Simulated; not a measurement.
trans-dichloroethylene (C₂H₂Cl₂), SMILES Cl/C=C/Cl.

Coordinates come from a TPSSh-D3(BJ)/def2-SVP optimisation.

Two levels are set side by side: PBE/def2-SVPD and ωB97X-V/def2-SVPD. Energy differences of separate SCF runs at the same geometry; the states with an electron removed or added have multiplicity 2 and 2. Differences are taken from unrounded values.

```tsv
quantity	PBE
vertical ionisation energy (eV)	9.44
vertical singlet–triplet gap (eV)	3.81
```

Problem. These are the PBE values. What does ωB97X-V give? (An estimate is asked for; the answer gives what the named calculation found.)

Solution. 
| quantity | ωB97X-V | PBE minus ωB97X-V |
|---|---|---|
| vertical ionisation energy (eV) | 9.82 | -0.38 |
| vertical singlet–triplet gap (eV) | 3.95 | -0.14 |
